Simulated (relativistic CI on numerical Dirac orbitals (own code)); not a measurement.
# Bh68+: sensitivity of the levels to the model

Base calculation: Dirac-Coulomb-Breit CI, orbitals from a KLI potential per configuration, a model potential for QED, unscaled Slater integrals.

Configurations in the expansion (outside the closed core [Ar] 3d10): 4s²4p⁶4d³, 4s²4p⁶4d²4f, 4s²4p⁵4d⁴, 4s4p⁶4d⁴, 4s4p⁶4d³4f, 4s²4p⁶4d4f5s, 4s²4p⁶4d²5s, 4s²4p⁶4d²5p, 4s²4p⁶4d²5d, 4s²4p⁵4d³5s, 4s²4p⁶4d4f², 4s²4p⁶4f³, 4s4p⁶4d4f³, 4s²4p⁶4f²5s, 4s²4p⁶4f²5p, 4s²4p⁶4d5s², 4s²4p⁶4f5s², 4s4p⁶4d4f5s², 4s²4p⁶5s²5p. Double excitations out of closed p, d and f shells are left out; levels of such configurations are missing from the list, as are those of other unlisted configurations, and high levels can miss mixing partners. These lack a partner that the ground configuration has and come out too high: 4s²4p⁶4d²5d, 4s²4p⁵4d³5s.

Variants: (1) only the first 3 configurations. Shifts of the energy above 4s²4p⁶4d³ ²D3/2, in eV, for the lowest level and the first level of each name with at least 55 % of one term (blank where a level changes its place among those of its configuration and J or its character, or is not in the variant):

```json
{"Level": "4s²4p⁶4d³ ²D3/2", "Base": "0.000", "Δ(1)": "0.000"}
{"Level": "4s²4p⁶4d³ ⁴F5/2", "Base": "121.253", "Δ(1)": "-0.297"}
{"Level": "4s²4p⁶4d³ ⁴F7/2", "Base": "248.239", "Δ(1)": "-0.406"}
{"Level": "4s²4p⁶4d³ ²H11/2", "Base": "258.692", "Δ(1)": "-0.623"}
{"Level": "4s²4p⁶4d³ ²F7/2", "Base": "263.966", "Δ(1)": "+0.037"}
{"Level": "4s²4p⁶4d²4f ⁴I°9/2", "Base": "456.030", "Δ(1)": "-0.846"}
{"Level": "4s²4p⁵4d⁴ ²K°15/2", "Base": "542.930", "Δ(1)": "-0.543"}
```

At this charge energies of transitions that change n are usually good to better than 1 %, and those within a shell (Δn = 0) to a few per cent.

Ionisation energy from the two ground configurations alone: base 4977.86 eV. The NIST ASD value (theoretical) is 4980 eV.

LS names give the leading component of a level, which can be under half, so a name can repeat, a term be missing and a line seem to break the LS rules.

Time and hardware: of two timed runs behind this, the shorter took 0.17 s of wall time and the longer 1.2 s, on one thread of Intel Xeon 6975P-C (Granite Rapids). The hosts were shared, so the times are rough.
